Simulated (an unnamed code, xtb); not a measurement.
**Relative energy of two isomers of C2H3FO3S**

We compare I, `O=S(=O)(O)/C=C\F`, a singlet, with II, `O=[S@@]1OC[C@H](F)O1`, a singlet. Both are isolated molecules in the gas phase, relaxed with B3LYP/def2-SVP; the shapes shown needn't be the lowest conformers.

I (Å):

```yaml
atoms:
  - { symbol: C, position_ang: [-1.0649, 0.3625, -0.7659] }
  - { symbol: C, position_ang: [0.1772, 0.1916, -0.3178] }
  - { symbol: F, position_ang: [0.7396, 1.0116, 0.5645] }
  - { symbol: O, position_ang: [-3.4581, 1.3745, -0.6281] }
  - { symbol: O, position_ang: [-1.4792, 2.9828, -0.7195] }
  - { symbol: O, position_ang: [-1.9924, 1.6853, 1.3452] }
  - { symbol: S, position_ang: [-2.0965, 1.7348, -0.2872] }
  - { symbol: H, position_ang: [-1.2937, 2.3078, 1.6127] }
  - { symbol: H, position_ang: [-1.5154, -0.3236, -1.4842] }
  - { symbol: H, position_ang: [0.8322, -0.6324, -0.6176] }
```

II (Å):

```xyz
10

C    -0.7521    2.4826   -1.0847
C     0.6452    2.0397   -0.6309
F     0.7512    0.6747   -0.6767
O    -0.9503    1.1926    2.0894
O    -1.5382    2.6660    0.0890
O     0.7993    2.5052    0.6695
S    -0.6916    2.5181    1.5384
H    -1.2069    1.7116   -1.7242
H    -0.6982    3.4379   -1.6319
H     1.4605    2.4627   -1.2400
```

Energies in hartree; the thermal terms are from GFN2-xTB frequencies at re-optimised GFN2-xTB minima (ideal gas, soft modes damped towards free rotors, one conformer each, 298.15 K, 1 atm) and include the zero-point energy:

```
                              I           II
E, CCSD(T)/def2-SVP  −799.656860  −799.702765
    E, MP2/def2-SVP  −799.596786  −799.638076
  E, MP2/def2-TZVPP  −800.619522  −800.633432
  zero-point energy     0.056061     0.058813
       H(298 K) − E     0.064547     0.066319
       G(298 K) − E     0.024038     0.027425
```

Q: Correct the CCSD(T) difference for the basis set by the MP2 change, then work out ΔE, ΔE₀, ΔH and ΔG for I → II in kJ/mol (1 Eh = 2625.50 kJ/mol) and the equilibrium ratio [II]/[I].

A: 1. Differences II − I: CCSD(T) −0.045905, MP2 in the small set −0.041290, MP2 in the large set −0.013910 Eh.
2. ΔE = −0.045905 + (−0.013910 − (−0.041290)) = −0.018525 Eh = −48.64 kJ/mol.
3. ΔE₀ = ΔE + ΔZPE = −0.018525 + (+0.002752) Eh = −41.41 kJ/mol.
4. ΔH = ΔE + (+0.001772) Eh = −43.98 kJ/mol.
5. ΔG = ΔE + (+0.003387) Eh = −39.74 kJ/mol, so ΔS = (ΔH − ΔG)/T = −14.2 J/(mol K).
6. kT = 0.9442 mEh, so K = [II]/[I] = exp(−ΔG/kT) = exp(+16.03) ≈ 9.2 × 10^6.

Structure II is favoured at this temperature. An error of 4 kJ/mol in ΔG would change K by a factor of 5. The basis-set step is large, which makes the value less sure. Mirror images and further conformers aren't counted.

As drawn, II has 1 O–S, 2 C–O, 1 C–C, 1 C–H in place of 1 O=S, 1 C–S, 1 C=C, 1 O–H. Structure I has no ring, II a 5-membered ring.

Other levels gave ΔE = −188.3 (GFN2-xTB); −791.3 (HF/STO-3G, GFN2-xTB geometries); −114.1 (r2SCAN-D4/def2-SVP, GFN2-xTB geometries); −125.3 (B3LYP/def2-SVP); −109.5 (HF/def2-SVP); −108.4 (MP2/def2-SVP); −120.5 (CCSD(T)/def2-SVP) kJ/mol. The correlated steps freeze 11 core orbitals. Programs: unnamed code, xtb 6.7.1.

Wall times with 10 atoms in the input: unnamed code (10 runs), 0.24 to 70 s each. They ran on 2 threads of Arm Neoverse V1. Each time covers all that its run computed. The hosts were shared with other jobs. The unnamed code was a development build.
